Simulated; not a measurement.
Computed with an electronic-structure code on PBE0-D4/def2-TZVP structures; ΔE is electronic, products minus reactants. CBS: MP2 limit from def2 TZ/QZ plus the TZ coupled-cluster correction, frozen cores. This one scheme is used for every species. Functionals use def2-TZVPP. B3LYP here is the variant with VWN-RPA as its local correlation; programs differ in this. Elements past krypton have def2 core potentials. For In outer-core shells are correlated without core-valence functions, which leaves a few kJ/mol of doubt a bond.

Consider the ligand exchange at the In–F bond: `[F][InH2]` + `CNC` → `C[N](C)[InH2]` + H–F.

`[F][InH2]`:

Cartesian coordinates in Å:
```
F 1.157 -0.340 -1.292
In -0.127 0.037 0.142
H -1.313 -1.182 0.211
H 0.283 1.484 0.940
```

`CNC`:

Cartesian coordinates in Å:
```
C -0.357 -0.850 -0.781
N -0.434 0.496 -0.265
C 0.347 0.680 0.937
H -0.914 -0.924 -1.717
H -0.817 -1.541 -0.068
H 0.673 -1.204 -0.963
H -0.133 1.153 -0.973
H -0.076 0.072 1.742
H 0.303 1.724 1.255
H 1.408 0.394 0.831
```

`C[N](C)[InH2]`:

Z-matrix (Å, degrees):
```
C
N 1 1.438
H 1 1.093 2 111.1
H 1 1.102 2 111.8 3 120.2
H 1 1.102 2 111.8 3 -120.2
C 2 1.438 1 112.4 3 179.9
In 2 2.019 1 123.8 3 -0.2
H 6 1.102 2 111.8 1 -59.7
H 6 1.102 2 111.8 1 59.8
H 6 1.093 2 111.1 1 -179.9
H 7 1.712 2 113.9 1 -180.0
H 7 1.712 2 113.9 1 0.0
```

H–F:

Cartesian coordinates in Å:
```
F 0.372 0.158 0.219
H -0.372 -0.158 -0.219
```

```tsv
level	ΔE (kJ/mol)	difference from CCSD(T)/CBS
revPBE-D4	57.2	8.8
BLYP-D4	62.2	13.8
r2SCAN-D4	64.4	16.0
B3LYP-D4	63.1	14.7
r2SCANh-D4	63.7	15.3
ωB97M-V	63.8	15.4
B2PLYP	63.3	14.9
revPBE	71.1	22.7
PBE0	64.3	15.9
B3LYP	74.6	26.2
r2SCANh	65.7	17.3
r2SCAN0	65.1	16.7
HF/def2-TZVPP	88.3	39.9
CCSD/def2-TZVPP	52.7	4.3
CCSD(T)/def2-TZVPP	46.9	-1.5
SCS-MP2/def2-QZVPP	52.2	3.8
CCSD(T)/CBS	48.4	0
```

Largest T1 diagnostic among the species: 0.017.

At CCSD(T), def2-SVP lies +7.8 kJ/mol from the extrapolated value and def2-TZVPP −1.5 kJ/mol. The D4 term adds −11.5 kJ/mol with B3LYP and −6.3 kJ/mol with PBE0; it sums over pairs of atoms, weighted by their polarisabilities, and B3LYP, whose exchange is more repulsive, gets the larger term. Leaving LDA and LC-ωPBE aside and taking each functional with its dispersion term where it has one, the values, not all of them listed here, spread over 15.0 kJ/mol, from PBE-QIDH to B97M-V. LDA lies −21.0 kJ/mol from PBE without D4.

CCSD(T)/CBS has its own doubt, a few kJ/mol and more with outer-core shells, so smaller differences from it don't rank the levels.

Wall-clock times of runs on species here (2 to 12 atoms): CCSD(T)/def2-SVP single point (4 runs), 0.15 to 6.5 s each; PBE0-D4/def2-TZVPP single point (4 runs), 0.15 to 2.5 s each; r2SCANh-D4/def2-TZVPP single point (4 runs), 0.45 to 4.4 s each; B97M-V/def2-TZVPP single point (4 runs), 0.45 to 8 s each; MP2/def2-QZVPP single point (2 runs), 12 to 19 s each; PBE0-D4/def2-TZVP vibrational analysis (4 runs), 1.2 s to 2.3 min each. They ran on 2 to 4 threads (processor not recorded). The program was a development build.
